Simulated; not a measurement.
Results of a calculation; reference values are marked as such.
Correlation energies from several functionals, in hartree. Species: Ac2+ [Rn] 7s1; Zn [Ar] 3d10 4s2; Og [Rn] 5f14 6d10 7s2 7p6. Code: a radial shooting solver on a logarithmic mesh with Libxc functionals. Model: non-relativistic Kohn-Sham, PBE, spin-polarised, spherical densities, point nucleus. Every spin shell is full or empty, so the densities are truly spherical. Functionals are evaluated on that one density, not self-consistently.

functional     Ac2+       Zn       Og
PW92        -9.2125  -2.6529  -12.886
Wigner      -4.6895  -1.5846  -6.4050
Chachiyo    -9.1163  -2.6119  -12.761
PBEsol      -6.0819  -1.6077  -8.7232
P86         -6.1158  -1.5954  -8.7845
PW91        -5.8345  -1.5212  -8.3903
AM05        -8.6955  -2.4416  -12.236
OP (B88)    -4.6687  -1.3753  -6.4979
TPSS        -5.4339  -1.4054  -7.8527
SCAN        -5.4759  -1.4250  -7.9069
r2SCAN      -5.4966  -1.4339  -7.9113
B95         -6.7952  -1.6757  -9.8547
Tao-Mo      -5.3214  -1.3362  -7.7220

Cost: 3 timed runs behind this needed 0.2 to 0.4 s of wall time each, on one thread (processor not recorded).
